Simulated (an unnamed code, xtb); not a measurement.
**Ranking isomers of C4H7FOSi2**

3 gas-phase structures of C4H7FOSi2, from a drawn sample of its isomers (lower ones may exist). Each was relaxed with GFN2-xTB; where two conformers were screened, the lower at r2SCAN-D4/def2-SVP is listed:

A. `C#C[Si@](F)(C=C)O[SiH3]`, a singlet
B. `F[SiH2][SiH2]c1ccco1`, a singlet
C. `C#C[C@@H]1C[Si@H](F)O[SiH2]1`, a singlet

Make a reasoned guess at their ranking by r2SCAN-D4/def2-SVP single-point energy.

Calculated order at r2SCAN-D4/def2-SVP: C (0.0), A (11.7), B (32.8) kcal/mol.

Energies above the lowest of each column, in kcal/mol; the last columns are at B3LYP/def2-SVP geometries:

| structure | GFN2-xTB | HF/STO-3G | r2SCAN-D4/def2-SVP | B3LYP/def2-SVP | CCSD(T)/def2-SVP + ΔMP2/def2-TZVPP |
| --- | --- | --- | --- | --- | --- |
| C | 0.0 | 0.0 | 0.0 | 0.0 | 0.0 |
| A | 24.4 | 37.1 | 11.7 | 5.8 | 6.7 |
| B | 28.8 | 7.6 | 32.8 | 32.2 | 49.2 |

Every level run on C puts it lowest or level with the lowest. Flexible structures stand in one conformer each, not always the lowest. A keeps a small imaginary mode. The ΔMP2 step shifts differences by up to 10.3 kcal/mol, which makes them less sure. ΔMP2 is the change of the MP2 energy from the smaller to the larger basis.

Programs: unnamed code, xtb 6.7.1.

Wall times with 15 atoms in the input: unnamed code (15 runs), 0.2 to 65 s each. They ran on 4 threads of Intel Xeon Platinum 8488C (Sapphire Rapids). The times give a sense of scale. The hosts were shared, so the times are rough. The unnamed code was a development build.
